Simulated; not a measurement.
```xyz
10

B     1.257   -0.817   -0.332
C     0.595    0.527   -0.025
Si   -1.241    0.131    0.344
Cl    0.587    1.749   -1.333
H     1.488   -1.164   -1.449
H     1.460   -1.555    0.589
H     0.958    1.006    0.889
H    -1.931    1.419    0.585
H    -1.331   -0.732    1.551
H    -1.842   -0.565   -0.819
```

The species carries charge 0 and has multiplicity 1.

**Question.** List the B3LYP/def2-TZVPP orbital energies in eV. (Estimate.)

**Answer.** The program gave: Occupied: -2762.52, -1799.45, -278.09, -257.22, -196.32, -196.08, -196.07, -184.00, -143.99, -99.32, -99.29, -99.28, -23.38, -18.79, -14.83, -13.95, -12.37, -10.96, -10.57, -9.84, -9.77, -9.40, -8.32, -7.80. Lowest empty: -2.01, -0.14, 0.51, 0.87, 1.31, 1.53, 1.62, 2.37.

B3LYP here is the variant with VWN-RPA as its local correlation; programs differ in this.
